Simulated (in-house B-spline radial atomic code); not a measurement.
Configurations of No⁸⁺, with energies counted from [Rn] (5f5/2)6 (5f7/2)2. Level of theory: Dirac-Hartree-Fock, average of each configuration as written, Fermi nucleus of rms radius 5.89892 fm; calculated with an all-electron radial atomic-structure program (B-spline basis). Energies include first-order Breit, QED and recoil terms.

Occupations are held fixed; configurations that lie above the ionisation limit could autoionise.

| configuration | E - E(ref) (eV) | highest orbital | its <r> (bohr) |
| --- | --- | --- | --- |
| [Rn] (5f5/2)5 (5f7/2)3 | 4.4825 | 6p3/2 | 1.373 |
| [Rn] (5f7/2)8 | 15.068 | 6p3/2 | 1.368 |
| [Rn] (5f5/2)3 (5f7/2)4 8s1 | 100.47 | 8s1/2 | 3.576 |
| [Rn] (5f7/2)7 (10f5/2)1 | 142.05 | 10f5/2 | 10.85 |
| [Xe] 4f14 (5d3/2)3 (5d5/2)6 (5f5/2)3 (5f7/2)5 6s2 6p6 (7d5/2)1 | 265.46 | 7d5/2 | 3.1 |

(1) Order these further configurations by energy, lowest first.
A. [Xe] (4f5/2)5 (4f7/2)8 5d10 (5f5/2)6 (5f7/2)2 6s2 6p6 8s1
B. [Rn] (5f5/2)4 (5f7/2)3 (6g7/2)1
C. [Xe] 4f14 5d10 (5f5/2)3 (5f7/2)5 6s2 (6p1/2)2 (6p3/2)3 (9d3/2)1
D. [Rn] (5f5/2)4 (5f7/2)4
E. [Xe] 4f14 (5d3/2)4 (5d5/2)5 (5f5/2)2 (5f7/2)6 6s2 6p6 (9p1/2)1

## Answers

(1) D (8.1779 eV), B (115.85 eV), C (123.25 eV), E (276.38 eV), A (746.84 eV).

Cost: 11 timed runs behind this took 1.2 to 1.5 s of wall time each (median 1.4 s), on one thread (processor not recorded).
